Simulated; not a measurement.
One start relaxed at several levels (unnamed code in cc-pVTZ; correlated levels with the program's default frozen cores; the program runs unrestricted): [CH2]+, start shape: linear.

```xyz
3

C      0.0000     0.0000     0.0000
H      0.0000     0.0000     1.0797
H      0.0000     0.0000    -1.0797
```
Charge +1, spin multiplicity 2.

FCI started from a stationary point reached with frozen-core CCSD(T)/cc-pVTZ. The start has about D∞h symmetry, which a relaxation tends to keep; saddle points are then followed down their imaginary modes, and whether a run stops on one can hang on numerical noise. Bonds are judged by distance (1.2 times the sum of covalent radii, 1.32 for bridging hydrogen, 1.5 where pieces are held stiffly; atoms across a flat four-ring of two O, N, S or halogen bridges, and doubly bridged s-block atoms, are not joined).

The multiplicity alone is fixed; the levels may sit in different spatial states.

```tsv
level	first stationary point	lowering from it (kcal/mol)	final structure	point group	C–H bonds (Å)	lowest mode (cm⁻¹)	rough cost (core-s, shared machine)
HF	first-order saddle, 912i cm⁻¹	4.0	same bonds, bent, 139°	C2v	1.083	1063	8
r2SCAN	first-order saddle, 743i cm⁻¹	2.5	same bonds, bent, 141°	C2v	1.096	915	20
MP2	first-order saddle, 862i cm⁻¹	3.4	same bonds, bent, 140°	C2v	1.090	1004	20
CCSD(T)	first-order saddle, 819i cm⁻¹	3.1	same bonds, bent, 140°	C2v	1.095	970	200
FCI	first-order saddle, 820i cm⁻¹	3.1	same bonds, bent, 140°	C2v	1.095	970	20000 (from a pre-relaxed start)
```

At the first point: The multiplicity was held at 2; other spin states were not compared, and one may lie lower.
HF: At the end point <S²> = 0.76.
HF, r2SCAN, MP2, CCSD(T): At the first point: This linear structure has bending modes that are not degenerate, as happens for one component of a Π or Δ state; one real determinant describes such a state only in part.
r2SCAN: At the end point <S²> = 0.75.
MP2, CCSD(T): At the end point <S²> of the reference = 0.76.
FCI: Full CI is exact only within this basis and frozen core, and gives the lowest state of the symmetry of its starting determinant.
FCI: At the first point: This linear structure has bending modes that are not degenerate, as happens for one component of a Π or Δ state.
